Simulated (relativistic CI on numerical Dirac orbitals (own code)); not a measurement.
## One change at a time: Cn⁶³⁺

Base calculation: Dirac-Coulomb-Breit CI, separate exchange-only KLI orbitals for each configuration, model QED (radiative potential, 1s self-energy scaled to tabulated hydrogen-like ionisation energies up to Z = 110 and extrapolated), unscaled Slater integrals.

Configuration list (outside the closed core [Ar] 3d10): 4s²4p⁶4d¹⁰4f³, 4s²4p⁶4d⁹4f⁴, 4s²4p⁶4d¹⁰4f²5s, 4s²4p⁵4d¹⁰4f⁴, 4s²4p⁶4d¹⁰4f²5p, 4s²4p⁶4d¹⁰4f5s², 4s4p⁶4d¹⁰4f⁴, 4s²4p⁶4d⁹4f³5s, 4s²4p⁶4d¹⁰4f5s5p, 4s²4p⁶4d¹⁰4f²5d, 4s²4p⁶4d⁹4f²5s², 4s²4p⁶4d¹⁰4f²6s, 4s4p⁶4d¹⁰4f²5s². Levels of other configurations are missing.

Variants: (1) valence Slater integrals scaled by 0.9; (2) configuration mixing switched off; (3) QED terms removed. Shifts of the energy above 4s²4p⁶4d¹⁰4f³ ⁴I°9/2, in cm⁻¹, for the lowest level and the first level of each name with at least 55 % of one term (blank where a level changes its place among those of its configuration and J or its character, or is not in the variant):

```csv
Level,Base,Δ(1),Δ(2),Δ(3)
4s²4p⁶4d¹⁰4f³ ⁴I°9/2,0,0,0,0
4s²4p⁶4d¹⁰4f³ ⁴I°11/2,339362,+2139,-397,-1136
4s²4p⁶4d¹⁰4f³ ²K°13/2,413857,-5215,+184,-1154
4s²4p⁶4d¹⁰4f³ ⁴F°5/2,417111,-4914,+1966,-1131
4s²4p⁶4d¹⁰4f³ ⁴G°7/2,462689,-8898,+2428,-1147
4s²4p⁶4d¹⁰4f³ ⁴D°1/2,485282,-11605,+2933,-1128
4s²4p⁶4d¹⁰4f³ ⁴I°13/2,710190,+612,-364,-2252
4s²4p⁶4d¹⁰4f³ ²H°11/2,768742,-4666,+1119,-2262
4s²4p⁶4d¹⁰4f³ ²D°5/2,811443,-8130,+1663,-2269
4s²4p⁶4d¹⁰4f³ ²P°1/2,833867,-10285,+1838,-2265
4s²4p⁶4d¹⁰4f³ ²I°13/2,837118,-11823,+933,-2265
4s²4p⁶4d¹⁰4f³ ²L°17/2,845949,-13106,+1539,-2269
```

At this charge energies of transitions that change n are usually good to better than 1 %, and those within a shell (Δn = 0) to a few per cent.

Ionisation energy from the two ground configurations alone: base 4155.24 eV.

LS names give the leading component of a level, which can be under half, so a name can repeat, a term be missing and a line seem to break the LS rules.

Timing: 4 timed runs behind this took 2.8 to 3.1 s of wall time each, on one thread (processor not recorded).
